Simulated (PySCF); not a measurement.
**Checking a proposed structure**

A compound C₃H₉NO₄Si gives the data below (simulated from a calculation) and was assigned the structure `CO[Si@](N)(O)OC(C)=O`.

$^{13}$C{$^{1}$H} NMR (computed): δ 165.9 (CH), 38.9 (CH3, 2C).

$^{1}$H NMR (300 MHz, computed): δ 8.08 (s, 1H), 2.96 (br s, 2H), 2.66 (s, 6H).

One conformer, in vacuum, equivalent nuclei averaged, non-relativistic. Geometry from GFN2-xTB; GIAO PBE0/pcSseg-1 shieldings; PySCF 2.14.0 with density-fitted response routines.

Shifts are taken against calculated references (same method and geometry level): $^{1}$H (σ = 31.72 ppm) and $^{13}$C (σ = 186.93 ppm) vs TMS.

Question: Compare with the shifts computed for the proposed structure, pairing carbons in order of shift.

Answer: Mapped SMILES: `[CH3:1][O:2][Si@:3]([NH2:4])([OH:5])[O:6][C:7]([CH3:8])=[O:9]`; H(Xn) means a hydrogen on atom n.

```csv
atom,computed for proposal,given list,difference
C7,179.5,165.9,+13.6
C1,52.4,38.9,+13.5
C8,24.1,38.9,-14.8
```

The rms difference is 14.0 ppm and the largest -14.8 ppm at C8 (methyl carbon α to a carbonyl). The proposal also would give 3 carbon signals, not 2. The carbon types in order of shift don't match either: C, CH3, CH3 for the proposal against CH, CH3, CH3 in the data. The proposal doesn't fit.

Question: Which isomer fits?

Answer: `CN(C)[Si](O)(O)OC=O`.

1. Carbon types of the structure: 1 × CH, 2 × CH3, leaving 2 H on heteroatoms.
2. δC 165.9: carbonyl carbon.
3. δC 38.9: methyl carbon bonded to N; pulled downfield by the heteroatom.
4. δH 2.96: hydrogen on an oxygen bonded to Si; exchangeable; this is the value without hydrogen bonding to other molecules.
5. δH 2.66: hydrogen on a methyl carbon bonded to N; its carbon carries N, an electronegative neighbour.

This is the structure that produced the data.

The OH or NH signal is concentration- and solvent-dependent in practice; the value given is the gas-phase one. Shifts are as computed. Against solution values, carbons near 30 ppm lie about +3 ppm off and those near 130 ppm about +5 ppm. Of 1309 compounds with measured shifts, 239 miss one by over three times the rms of a fit or turn the order of signals round; such compounds aren't used in these exercises. Multiplicities follow the n + 1 count of equivalent neighbours, as no J values were calculated; m marks all less simple cases, F and P coupling included.

Run times: of two timed runs behind this (PBE0/pcSseg-1 NMR shielding; inputs of 18 atoms), the shorter took 65 s of wall time and the longer 69 s, on one thread of Arm Neoverse N1. The hosts were shared with other jobs, which can slow a run.
